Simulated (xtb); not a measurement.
CAuClO (SMILES [O+]#[C-]->[Au][Cl]), singlet, geometry from GFN2-xTB (such geometries of metal compounds can be far from the true shape), atoms displaced at random by about 0.02 Å a coordinate.

Here is a job for xtb.
```
$ xtb mol.xyz --gfn 2 --opt --json

# file mol.xyz
4

Au     0.03149050    -0.03586544    -0.00167093
Cl    -0.20508368     1.57015228    -1.44999273
O      0.27207542    -2.24739743     1.99695814
C      0.17472464    -1.36350733     1.27037077
```

**Question.** What does this run give for the total energy at the end of the optimisation, HOMO-LUMO gap, dipole moment?

**Answer.** 
```
Item                                              Result
-------------------------------------------  -----------
total energy at the end of the optimisation  -14.5984 Eh
HOMO-LUMO gap                                    1.90 eV
dipole moment                                     5.46 D
```
